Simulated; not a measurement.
## Counterpoise correction, worked out

The pair of Li⁺ (SMILES [Li+], atom 1) and C$_{2}$H$_{6}$O (SMILES COC, atoms 2–10), both closed shells, in one local arrangement (a lower one may exist), relaxed at PBE0-D4/def2-TZVP:

```
10
angstrom
Li -0.1041 -0.2799 -2.2286
C -1.0825 0.4052 0.2990
O 0.0513 0.1384 1.0506
C 1.1101 -0.3310 0.2890
H -0.8947 1.2070 -0.4472
H -1.8734 0.7666 0.9545
H -1.4683 -0.5133 -0.1929
H 1.4381 0.4238 -0.4578
H 1.9641 -0.5220 0.9370
H 0.8594 -1.2948 -0.2036
```

Computed with an electronic-structure code (basis: def2-TZVPPD); correlated methods freeze the cores. The outer core shell of Li, Na, Mg and K is correlated.

MP2 total energies in eV:

| system | geometry | basis functions | energy |
| --- | --- | --- | --- |
| pair | pair | all | -4408.54883 |
| Li⁺ | as in the pair | all (partner as ghosts) | -197.73039 |
| C$_{2}$H$_{6}$O | as in the pair | all (partner as ghosts) | -4210.43418 |
| Li⁺ | as in the pair | its own | -197.72650 |
| C$_{2}$H$_{6}$O | as in the pair | its own | -4210.42907 |
| Li⁺ | free (PBE0-D4 minimum) | its own | -197.72650 |
| C$_{2}$H$_{6}$O | free (PBE0-D4 minimum) | its own | -4210.48312 |

(1) Work out the interaction energy with and without the counterpoise correction, the superposition error, and the binding energy from the relaxed fragments.

The T1 diagnostic stays at or below 0.011.

## Answers

(1) Without correction: -4408.54883 − (-197.72650) − (-4210.42907) = -0.39326 eV.
With correction (each fragment in the whole basis): -4408.54883 − (-197.73039) − (-4210.43418) = -0.38426 eV = -8.86 kcal/mol.
The superposition error is the difference, 0.00900 eV, 2 % of the uncorrected value: each fragment borrows its partner's functions.
Deformation from the free shapes: 0.00000 eV for Li⁺ and 0.05405 eV for C$_{2}$H$_{6}$O.
Binding energy from relaxed fragments: -0.38426 + 0.00000 + 0.05405 = -0.33021 eV = -7.61 kcal/mol (electronic, without zero-point energy; negative means bound). For comparison, the corrected interaction energy by CCSD(T) at an estimated basis limit (MP2 extrapolated from triple and quadruple zeta, plus CCSD(T) − MP2 in triple zeta) is -0.401 eV.

For scale, one of the runs: CCSD(T)/def2-TZVPPD, 238 basis functions, launched by `dft run in.yaml --threads 4 --pin off --events-out ev --progress --plain --max-ram 9574MiB`. Time: 18 s of wall clock on 4 CPU threads of an AMD EPYC 9R45; the host was shared. Peak host memory: 4.8 GiB.
